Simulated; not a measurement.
```yaml
crystal:
  periodic: [false, false, false]
  atoms:
    - {symbol: C, position_ang: [-1.572367, 1.220469, -0.028519]}
    - {symbol: Sn, position_ang: [0.125307, -0.068476, 0.028685]}
    - {symbol: N, position_ang: [1.666826, 0.318342, 1.271885]}
    - {symbol: N, position_ang: [-0.491778, -1.867779, 0.734858]}
    - {symbol: N, position_ang: [1.049669, 0.050905, -1.773540]}
    - {symbol: H, position_ang: [-2.284028, 0.873449, -0.779001]}
    - {symbol: H, position_ang: [-2.061412, 1.227448, 0.945445]}
    - {symbol: H, position_ang: [-1.257252, 2.232311, -0.282877]}
    - {symbol: H, position_ang: [1.429254, 0.289222, 2.254139]}
    - {symbol: H, position_ang: [2.148250, 1.187172, 1.083532]}
    - {symbol: H, position_ang: [0.235906, -2.570724, 0.748825]}
    - {symbol: H, position_ang: [-1.296269, -2.261085, 0.264821]}
    - {symbol: H, position_ang: [0.449660, -0.092768, -2.574887]}
    - {symbol: H, position_ang: [1.845234, -0.567687, -1.864464]}
basis:
  gaussian: {orbitals: x2c-TZVPPall, nuclear_model: gaussian}
hamiltonian: {xc: {name: HF}}
correlation: {active_space: {window: {electrons: 6, orbitals: 2}}}
```

```sh
$ dft run in.yaml --threads 4 --pin off --events-out ev --progress --plain --max-ram 11315MiB
```

It prints (some lines left out):

```
Functional definition: HF
2026 factors; integrals over basis functions are off by at most 1.1e-3 eV
mean field evaluation 1: about -173613.3033 eV, gradient 5.9e1 eV
mean field evaluation 2: about -173613.4331 eV, gradient 5.9e1 eV
mean field evaluation 4: about -173620.2699 eV, gradient 4.1e0 eV
mean field evaluation 8: about -173620.3397 eV, gradient 2.5e-1 eV
mean field -173620.34004410 eV, -6380.4298125276 hartree, gradient 6.3e-6 eV, S^2 0.000000; 0 other end points of the search recorded, 0 dependent functions left out
reference -173620.34004410 eV, -6380.4298125276 hartree; 43, 43 occupied and 267, 267 virtual orbitals, 2026 factors
Error: 6 electrons in 2 orbitals form no window around the highest filled level of the reference
```

Question: Something in this input is off. What?

Answer: The active space doesn't fit the electrons. The run stopped with an error.

The run that failed lasted 5.5 s of wall time on 4 threads of Intel Xeon Platinum 8488C. The host was shared, and the program was a development build.
